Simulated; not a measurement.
C$_{2}$H$_{4}$BFO$_{2}$ (`CC(=O)OBF`). The species carries charge 0 and has multiplicity 1.

Z-matrix (Å, degrees):
```
C
C 1 1.492
H 1 1.092 2 109.4
H 1 1.087 2 109.9 3 -121.3
H 1 1.092 2 109.7 3 117.1
O 2 1.192 1 126.5 3 120.8
O 2 1.373 1 110.9 3 -57.5
B 7 1.366 2 122.4 1 -157.2
F 8 1.318 7 115.7 2 -171.0
H 8 1.189 7 123.7 2 11.5
```

Question: List the harmonic frequencies (cm⁻¹, unscaled) at PBE0-D4/def2-TZVP. (Estimate.)

Answer: the program gave: 84, 116, 122, 192, 371, 483, 596, 640, 898, 934, 1002, 1063, 1090, 1177, 1257, 1391, 1414, 1458, 1465, 1872, 2698, 3071, 3140, 3193.

Question: Is this a minimum?

Answer: Yes, all 24 modes are real.

Question: Give the ideal-gas thermochemistry at 298.15 K and 1 bar (rigid rotor, harmonic oscillator; point group C1, symmetry number 1).

Answer: Zero-point energy 177.8 kJ/mol; H(298) − E = 197.9 kJ/mol; entropy 341.5 J/(mol·K), of which translation 165.0, rotation 111.6, vibration 64.9; G(298) − E = 96.1 kJ/mol. Modes under 100 cm⁻¹ are hindered rotations or soft bends, so the harmonic entropy is rough.

Question: And at 400, 500, 600, 800 and 1000 K?

Answer: 
| T (K) | H − E (kJ/mol) | S (J/mol/K) | G − E (kJ/mol) |
| --- | --- | --- | --- |
| 400 | 208.7 | 372.7 | 59.6 |
| 500 | 221.2 | 400.6 | 21.0 |
| 600 | 235.3 | 426.1 | -20.4 |
| 800 | 266.9 | 471.5 | -110.3 |
| 1000 | 302.1 | 510.6 | -208.6 |

Wall-clock times of runs on this molecule (10 atoms): PBE0-D4/def2-TZVP relaxation, 20 s; PBE0-D4/def2-TZVP vibrational analysis, 1.7 min. They ran on 4 threads of Arm Neoverse V2. The hosts were shared, and the program was a development build.
